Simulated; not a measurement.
Results of a calculation; reference values are marked as such.
Task: These are the eigenvalues of the occupied orbitals of an atom or ion with whole-number occupations (hartree). Level of theory: Dirac Kohn-Sham, LDA (Slater exchange, Perdew-Wang correlation), spin-unpolarised, spherical densities, finite nucleus; Fermi nuclear charge, rms radius of each element as measured or else 0.836 A^(1/3) + 0.57 fm (a radial shooting solver on a logarithmic mesh with Libxc functionals).

orbital  eigenvalue
1s1/2     -3922.022
2s1/2     -724.7833
2p1/2     -698.9720
2p3/2     -579.6790
3s1/2     -181.9584
3p1/2     -170.0729
3p3/2     -142.8394
3d3/2     -123.4873
3d5/2     -117.8630
4s1/2     -46.42720
4p1/2     -41.10443
4p3/2     -34.11746
4d3/2     -25.49039
4d5/2     -24.19427
4f5/2     -12.87663
4f7/2     -12.55001
5s1/2     -11.26803
5p1/2      -9.25265
5p3/2      -7.66893
5d3/2      -4.71228
5d5/2      -4.48115
6s1/2      -3.02809
6p1/2      -2.42264
6p3/2      -2.11771
7p1/2      -1.00691

Which element is it, and in what charge state? The configuration may be excited. Open shells, if any, fill j = l - 1/2 first.

Result: Z = 89, actinium, charge +4: Ac4+ in [Hg] 6p3 7p2. The list shows which subshells hold electrons but not how many an open one holds; the 1s level, -3922 hartree, gives Z - s = 88.6 by -(Z - s)^2/2, which with screening and relativity narrows Z to a few neighbours, and the depths of the outer levels then fix element, charge and occupations together.

Timing: the calculation behind this took 0.13 s of wall time on one thread (processor not recorded).
